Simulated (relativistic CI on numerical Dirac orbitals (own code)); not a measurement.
# Fm LXXXI: q coefficients and field-shift factors

Method of calculation: Dirac-Coulomb-Breit CI, orbitals from a KLI potential per configuration, derivatives by finite differences, unscaled Slater integrals, QED left out (own radial code, finite nucleus).

Configuration list (outside the closed core [Ne]): 3s²3p⁶3d², 3s²3p⁵3d³, 3s3p⁶3d³, 3s²3p⁶3d4s, 3s²3p⁶3d4p, 3s²3p⁶4s². Double excitations out of closed p, d and f shells are left out; levels of such configurations are missing from the list, as are those of other unlisted configurations, and high levels can miss mixing partners.

With x = (α/α₀)² − 1 an excitation energy changes as ω = ω₀ + qx; K = 2q/ω₀ is the relative enhancement. Terms are leading LS components, so labels can repeat. The field-shift factor is F = δν/δ⟨r²⟩ for the transition from the lowest level.

Lowest level 3s²3p⁶3d² ³F2.

```tsv
Level	ω₀ (cm⁻¹)	q (cm⁻¹)	F (GHz/fm²)
3s²3p⁶3d² ³P0	306562	41810	9.75
3s²3p⁶3d² ³F3	2431268	2.575e+06	298
3s²3p⁶3d² ³P2	2556749	2.579e+06	296
3s²3p⁶3d² ¹G4	2593006	2.563e+06	300
3s²3p⁶3d² ³P1	2628918	2.605e+06	298
3s²3p⁵3d³ ³D°2	3335594	382600	242
3s²3p⁵3d³ ³P°1	3424660	411500	247
3s²3p⁵3d³ ³F°3	3450188	370300	244
3s²3p⁵3d³ ³P°0	3452631	403200	246
3s²3p⁶3d² ³F4	4955529	5.149e+06	596
3s²3p⁶3d² ¹D2	5070453	5.172e+06	595
3s²3p⁶3d² ¹S0	5365899	5.187e+06	607
3s²3p⁵3d³ ⁵F°3	5647370	2.939e+06	536
3s²3p⁵3d³ ⁵G°4	5710978	2.926e+06	537
3s²3p⁵3d³ ³P°2	5735643	2.942e+06	537
3s²3p⁵3d³ ³H°6	5783571	2.87e+06	536
3s²3p⁵3d³ ⁵D°2	5786465	2.958e+06	540
3s²3p⁵3d³ ⁵D°1	5796046	2.954e+06	535
3s²3p⁵3d³ ³G°5	5797893	2.898e+06	538
3s²3p⁵3d³ ³G°3	5821057	2.93e+06	539
3s²3p⁵3d³ ³F°4	5824141	2.914e+06	539
3s²3p⁵3d³ ⁵D°0	5824887	2.949e+06	537
3s²3p⁵3d³ ³G°4	5896814	2.916e+06	541
```

At this charge energies of transitions that change n are usually good to better than 1 %, and those within a shell (Δn = 0) to a few per cent.

Question: Which transition from the lowest level has the largest |K|?

Answer: 3s²3p⁶3d² ³F3 at 2431268 cm⁻¹, K = 2.12.
